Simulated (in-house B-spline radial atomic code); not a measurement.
# How G0W0 and RPA depend on the start: the radon ion Rn⁷⁺

Configuration [Xe] 4f14 5d10 6s1, highest spin. Computed with an all-electron radial atomic-structure program (B-spline basis): all electrons, scalar-relativistic (spin-free one-electron X2C), finite nucleus, each spin shell either full or empty, empty states to l = 9 with an (l + 1/2)⁻⁴ tail; G0W0 by contour deformation at full frequency.

Without the two-electron picture change, the correlation of inner shells comes somewhat too large for so heavy an element.

```tsv
start	mean-field 6s up (eV)	G0W0 (eV)	QP weight	RPA correlation (Eh)
Hartree-Fock	-102.58	-104.80	0.983	-6.8625
LDA VWN5	-99.36	?	?	?
PBE	-98.80	-105.24	0.975	-7.2628
PBE0	-99.99	-105.10	0.977	-7.1552
r2SCAN	-98.82	-105.16	0.976	-7.1899
HSE06	-99.57	?	?	?
B3LYP (VWN-RPA)	-100.03	-105.19	0.977	-7.1781
SCAN	-98.92	-105.12	0.976	-7.1924
TPSS	-98.41	-105.21	0.975	-7.2457
BHandHLYP	-101.26	-105.04	0.980	-7.054
CAM-B3LYP	-101.80	-105.15	0.979	-7.1458
LC-wPBE	-103.07	-105.08	0.980	-7.1658
wB97X	-102.14	-104.98	0.980	-7.1343
PBEsol	-98.90	-105.26	0.975	-7.2653
BLYP	-98.92	-105.31	0.975	-7.2644
r2SCAN0	-100.11	-105.06	0.978	-7.1052
LDA exchange-only	-97.98	-105.39	0.975	-7.2685
```

**Question.** What G0W0 level, weight and RPA correlation energy follow from the LDA VWN5 start?

**Answer.** G0W0 level -105.32 eV, weight 0.975, RPA correlation -7.2691 hartree.

**Question.** What G0W0 level, weight and RPA correlation energy follow from the HSE06 start?

**Answer.** G0W0 level -105.13 eV, weight 0.977, RPA correlation -7.161 hartree.

**Question.** How much of the dependence on the start does G0W0 remove?

**Answer.** The mean-field levels span 5.09 eV and the G0W0 levels 0.592 eV. Against 102 ± 2.1 eV (NIST, tabulated theory) the G0W0 removal energies are off by +2.80 to +3.39 eV, with spin-orbit coupling, Breit and QED terms left out.

Time and hardware: 15 timed runs behind this took 17 to 39 s of wall time each (median 22 s), on one thread of Arm Neoverse N1. The hosts were shared with other jobs, which can slow a run.
